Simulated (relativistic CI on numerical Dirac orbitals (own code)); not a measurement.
Radial Dirac CI calculation of Np⁴⁺: levels, rates and radial parameters.

Command:

```sh
python run_levels.py task.json out
```

Input:

```
atom Np  Z=93  charge=4  electrons=89
nucleus A=237  rms_radius_fm=5.7436
hamiltonian dirac-coulomb  breit=on  qed=on  c_scale=1
orbitals kli  potential=per-configuration
slater_scale 0.85
correlation p86
mixing on
configurations
  [Rn] 5f3
  [Rn] 5f2 6d
  [Rn] 5f 6d2
  [Rn] 5f2 7s
  [Xe] 4f14 5d10 5f3 6s2 6p5 6d
  [Rn] 5f2 7p
  [Xe] 4f14 5d10 5f5 6s2 6p4
  [Rn] 5f2 5g
  [Xe] 4f14 5d10 5f4 6s2 6p5
  [Rn] 5f 6d 7s
  [Rn] 5f2 7d
  [Rn] 5f2 8s
  [Rn] 5f2 6f
  [Rn] 5f 6f2
  [Xe] 4f14 5d10 5f2 6s2 6p5 6d2
  [Rn] 5f 7s2
  [Rn] 5f 6d 6f
  [Rn] 5f2 8p
  [Rn] 5f 6d 7p
  [Xe] 4f14 5d10 5f3 6s2 6p5 7s
  [Xe] 4f14 5d10 5f3 6s2 6p5 6g
  [Rn] 5f2 7f
  [Rn] 5f2 9s
  [Rn] 5f 5g2
  [Rn] 5f 5g 6d
  [Xe] 4f14 5d10 5f2 6s2 6p5 7s 7p
  [Rn] 5f 7s 7p
  [Rn] 5f 6g 7s
  [Rn] 5f2 9p
  [Rn] 5f2 6g
  [Rn] 5f 6d 6g
  [Rn] 5f 6g2
  [Rn] 5f 7p2
  [Rn] 5f 6f 7s
  [Xe] 4f14 5d10 5f2 6s2 6p5 7s2
  [Rn] 5f 5g 7s
end
```

Hardware: one thread of Neoverse-V1, on a shared host. Rates were computed among at most 200 levels.

How large is the problem, and how long does it take?

15945 determinants at the lowest M give 15945 levels; 358 SCF iterations in all; about 51 s of CPU and 0.88 GiB at the peak.
